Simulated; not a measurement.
Several starts with the same atoms were relaxed. SbCl2, drawn as [Cl][Sb][Cl]. Multiplicity 2 throughout.

Atoms are numbered as in this geometry, which each start damages in one way:

```xyz
3

Sb     0.6777    -0.0477     0.8258
Cl     0.9947     0.3217    -1.4903
Cl    -1.6724    -0.2740     0.6645
```
Charge 0, spin multiplicity 2.

Level of theory: B3LYP (VWN5)/def2-TZVP with def2 ECPs, unrestricted.

|  | start | first stationary point | final structure | point group | ΔE (kcal/mol) |
|---|---|---|---|---|---|
| A | every atom displaced at random, sigma 0.20 A | minimum | same bonds | C2v | 0.0 |
| B | every atom displaced at random, sigma 0.10 A | minimum | same bonds | C2v | 0.0 |
| C | all coordinates scaled by 0.88 | minimum | same bonds | C2v | 0.0 |
| D | bond Sb1-Cl2 stretched by 0.5 A | minimum | same bonds | C2v | 0.0 |
| E | every atom displaced at random, sigma 0.30 A | minimum | same bonds | C2v | 0.0 |
| F | bond Sb1-Cl3 stretched by 0.5 A | minimum | same bonds | C2v | 0.0 |
| G | positions of Sb1 and Cl2 exchanged | minimum | unit of ClSb + Cl held by a long Cl···Cl bond of 2.75 Å | Cs | 65.9 |

ΔE is the electronic energy of the final structure above the lowest one found. Bonds are judged by distance (1.2 times the sum of covalent radii, 1.32 for bridging hydrogen, 1.5 where pieces are held stiffly; atoms across a flat four-ring of two O, N, S or halogen bridges, and doubly bridged s-block atoms, are not joined). An optimiser finds the nearest stationary point, so a lower structure may exist.
Spin–orbit coupling is left out, which matters for heavy atoms.
G: <S²> is 1.52 against 0.75 for a pure state, so the energy is that of a mixture of spin states.
G: Which piece holds the spin is not read from the run.
